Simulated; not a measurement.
Valence configurations of the thorium ion Th+ (all share [Rn]). Calculated with a radial shooting solver on a logarithmic mesh with Libxc functionals: scalar-relativistic Kohn-Sham, BLYP, spin-unpolarised, spherical densities, finite nucleus; Fermi nuclear charge, rms radius 5.7848 fm. Energies are relative to 6d1 7s2; eigenvalues in eV.

valence          E (eV)   e(5f)    e(6d)   e(7p)    e(7s)
5f0.5 6d0.5 7s2  -0.565  -9.409   -8.824       -   -9.684
5f0.5 6d1 7s1.5  -0.104  -8.770   -8.417       -   -9.408
6d1 7s2           0.000       -   -9.331       -   -9.945
6d1.5 7s1.5       0.341       -   -8.906       -   -9.661
5f1 6d1 7s1       0.553  -6.835   -7.571       -   -8.888
6d2 7s1           0.751       -   -8.494       -   -9.385
6d1 7s1.5 7p0.5   2.092       -   -9.819  -6.093  -10.319
5f2 6d1           3.693  -3.905   -6.235       -        -
7s2 7p1           3.997       -        -  -6.705  -11.246
6d1 7p2           8.618       -  -11.194  -6.882        -

NIST lists [Rn] 6d1 7s2 as the ground configuration; this level of theory puts 5f0.5 6d0.5 7s2 lower, by 0.565 eV. The energies are those of spherical spin-averaged densities, not of single terms.

Time and hardware: 10 timed runs behind this needed 0.18 to 0.2 s of wall time each (median 0.19 s), on one thread (processor not recorded).
